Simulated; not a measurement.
closo-1,2-C2B4 (C₂H₆B₄). Total charge 0; singlet. Geometry PBE0-D4/def2-SVP, basis def2-TZVP.

```xyz
12

B     0.493   -0.521   -0.983
B     1.092   -0.066    0.576
B     0.345    1.110   -0.422
B    -0.482    0.529    0.985
C    -0.924    0.096   -0.509
C    -0.257   -0.954    0.382
H    -1.907    0.052   -0.972
H     0.798   -1.148   -1.952
H    -0.658   -1.915    0.696
H     2.094   -0.286    1.190
H     0.523    2.188   -0.908
H    -1.118    0.916    1.917
```

| run | HOMO (eV) | LUMO (eV) |
| --- | --- | --- |
| A | -7.47 | -0.70 |
| B | -11.03 | 2.67 |
| C | -7.30 | -0.46 |
| D | -7.48 | -0.16 |
| E | -8.39 | 0.51 |
| F | -7.24 | -0.37 |

LC-ωPBE has ω = 0.4 bohr⁻¹. Another isomer (singlet) lies 0.37 eV lower at PBE0-D4/def2-TZVP; other spin states weren't run for this one.

Task: The runs used LC-ωPBE, LDA (SPW92), PBE, PBE0, r2SCAN, revPBE. Estimate which is which.

Result: A LDA (SPW92) (0 % exact exchange); B LC-ωPBE (range-separated); C PBE (0 % exact exchange); D r2SCAN (0 % exact exchange); E PBE0 (25 % exact exchange); F revPBE (0 % exact exchange). Exact exchange lowers occupied and raises empty levels; among semilocal functionals meta-GGAs tend to open the gap a little, and such runs are hard to tell apart. The gap grows from 6.77 eV (LDA (SPW92)) to 13.70 eV (LC-ωPBE).

Timing: 6 timed runs behind this (inputs of 12 atoms) took 1 to 3.3 s of wall time each (median 2 s), on 4 threads of Arm Neoverse V2. Among them: PBE0-D4/def2-TZVP single point, 1.9 s; LC-wPBE/def2-TZVP single point, 2 s. The times give a sense of scale, and aren't a controlled comparison. The hosts were shared, and the program was a development build.
